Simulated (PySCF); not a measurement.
Screening by computed properties: pick the candidate that meets the target.

All species are isolated and taken at one optimised geometry, non-relativistic unless stated. Electronic properties by PySCF.

Dipoles, sizes and rotational constants follow the conformer. The torsions of the flexible species, by atom-mapped SMILES:
- `[CH2:1]=[CH:2][CH:3]1[CH2:4][P:5]([CH2:6][CH2:7][CH3:8])[CH2:9]1`: C1–C2–C3–C4 124°, C4–P5–C6–C7 -165°, P5–C6–C7–C8 -179°
- `[CH2:1]=[CH:2][P:3]([CH3:4])([CH3:5])([CH:6]=[CH2:7])[CH:8]=[CH2:9]`: C1–C2–P3–C4 -132°, C2–P3–C6–C7 146°, C2–P3–C8–C9 -31°
- `[CH3:1][c:2]1[cH:3][c:4]([CH:5]=[O:6])[c:7]([CH3:8])[p:9][c:10]1[CH3:11]`: C3–C4–C5–O6 1°
- `[CH3:1][CH:2]([CH3:3])[C:4]1=[CH:5][CH2:6][CH:7]=[CH:8][CH2:9]1`: C1–C2–C4–C5 -127°

The conformers of `CC=[P@]12CC[C@H](CC1)C2` and `OCCC/P=P/C(F)(F)F` aren't listed.

**Question.** Wanted: smallest rotational constant below 0.54 GHz (GFN2-xTB) and dipole moment above 1 D (PBE0/pcSseg-1), at GFN2-xTB geometries. Which candidate meets both?
A. `CN1C=NC=N1`
B. `C=CP(C)(C)(C=C)C=C`
C. `C=CC1CP(CCC)C1`
D. `Cc1cc(C=O)c(C)pc1C`

**Answer.** D. Computed values:
```
           species  smallest rotational constant  dipole moment
Cc1cc(C=O)c(C)pc1C                     0.516 GHz         2.25 D
    C=CC1CP(CCC)C1                     0.573 GHz         1.23 D
C=CP(C)(C)(C=C)C=C                     1.190 GHz         0.20 D
        CN1C=NC=N1                     2.790 GHz         3.42 D
```

**Question.** Wanted: HOMO–LUMO gap between 5.5 eV and 7 eV (PBE0/pcSseg-1) and HOMO energy above -6 eV (PBE0/pcSseg-1), at GFN2-xTB geometries. Which candidate meets both?
A. `C1P(CC1C=C)CCC`
B. `OCCC/P=P/C(F)(F)F`
C. `C=CP(C)(C)(C=C)C=C`
D. `CC(C)C1=CCC=CC1`
E. `CC=[P@]12CC[C@H](CC1)C2`
F. `Cn1cncn1`

**Answer.** E. Computed values:
```csv
species,HOMO–LUMO gap,HOMO energy
OCCC/P=P/C(F)(F)F,4.53 eV,-6.68 eV
C=CP(C)(C)(C=C)C=C,5.39 eV,-5.87 eV
CC=[P@]12CC[C@H](CC1)C2,5.59 eV,-4.75 eV
C1P(CC1C=C)CCC,6.42 eV,-6.39 eV
CC(C)C1=CCC=CC1,7.15 eV,-6.55 eV
Cn1cncn1,7.83 eV,-7.68 eV
```

Timing: 7 timed runs behind this (PBE0/pcSseg-1 NMR shielding; inputs of 11 to 24 atoms) took 9.7 to 97 s of wall time each (median 55 s), on one thread of Arm Neoverse V1 (where recorded). Some hosts were shared with other jobs, which can slow a run.
